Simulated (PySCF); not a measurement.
C4H5NSi, SMILES N#CC1=CC[SiH2]1. Atoms are numbered in the order given.

```xyz
11

N     -0.1493    -3.0219     0.0000
C     -0.0139    -1.8710     0.0000
C      0.1122    -0.4468     0.0000
C      1.2475     0.2924     0.0000
C      0.8483     1.7614     0.0000
Si    -0.9460     1.1060     0.0000
H      2.2774    -0.0905     0.0000
H      1.1883     2.3105    -0.8931
H      1.1883     2.3105     0.8931
H     -1.7647     1.3613    -1.2169
H     -1.7647     1.3613     1.2169
```

Geometry: ωB97X-D3(BJ)/def2-SVP. This is a generated structure with no PubChem entry under its InChIKey; it may be hypothetical.

These are HF/def2-TZVP (PySCF) values and carry that method's errors.

Atomic charges (e):

| atom | Mulliken | IAO | meta-Löwdin |
|---|---|---|---|
| N1 | -0.18 | -0.28 | -0.25 |
| C2 | -0.21 | 0.16 | 0.13 |
| C3 | -0.07 | -0.39 | -0.32 |
| C4 | 0.00 | -0.03 | 0.00 |
| C5 | -0.39 | -0.55 | -0.44 |
| Si6 | 0.51 | 0.99 | 0.81 |
| H7 | 0.15 | 0.15 | 0.12 |
| H8 | 0.13 | 0.14 | 0.11 |
| H9 | 0.13 | 0.14 | 0.11 |
| H10 | -0.04 | -0.17 | -0.13 |
| H11 | -0.04 | -0.17 | -0.13 |

Computed Mayer and Wiberg (Löwdin basis) orders of the bonds:
| bond | Mayer | Wiberg |
|---|---|---|
| N1–C2 | 3.02 | 3.28 |
| C2–C3 | 0.91 | 1.31 |
| C3–C4 | 1.81 | 1.84 |
| C4–C5 | 0.95 | 1.21 |
| C3–Si6 | 0.94 | 0.99 |
| C5–Si6 | 0.94 | 1.04 |
| C4–H7 | 0.93 | 0.86 |
| C5–H8 | 0.96 | 0.87 |
| C5–H9 | 0.96 | 0.87 |
| Si6–H10 | 0.97 | 0.94 |
| Si6–H11 | 0.97 | 0.94 |
